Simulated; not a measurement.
The numbers below are computed, except where a source is named.
Q: The mean radii <r> (bohr) of the occupied orbitals of an atom or ion are listed with their occupations. Level of theory: scalar-relativistic Kohn-Sham, LDA (Slater exchange, Perdew-Wang correlation), spin-polarised, spherical densities, finite nucleus; Fermi nuclear charge, rms radius of each element as measured or else 0.836 A^(1/3) + 0.57 fm (a radial shooting solver on a logarithmic mesh with Libxc functionals).

| orbital | occ. | <r> |
|---|---|---|
| 1s up | 1 | 0.01240 |
| 1s down | 1 | 0.01240 |
| 2s up | 1 | 0.05193 |
| 2s down | 1 | 0.05193 |
| 2p up | 3 | 0.04924 |
| 2p down | 3 | 0.04924 |
| 3s up | 1 | 0.1323 |
| 3s down | 1 | 0.1322 |
| 3p up | 3 | 0.1369 |
| 3p down | 3 | 0.1369 |
| 3d up | 5 | 0.1242 |
| 3d down | 5 | 0.1242 |
| 4s up | 1 | 0.2611 |
| 4s down | 1 | 0.2610 |
| 4p up | 2 | 0.2744 |

Name the element and its charge. Open shells, if any, are filled with parallel spins first.

A: Z = 98, californium, charge +66: Cf66+ in [Ar] 3d10 4s2 4p2. The 1s radius gives Z: for a bare nucleus <r> = (2 gamma + 1)/(2Z) with gamma = sqrt(1 - (Z/c)^2), 0.01223 bohr for Z = 98, and screening makes it slightly larger (0.01240 here). The occupations add up to 32, and the charge is Z minus that.

Run time: the calculation behind this needed 0.15 s of wall time on one thread (processor not recorded).
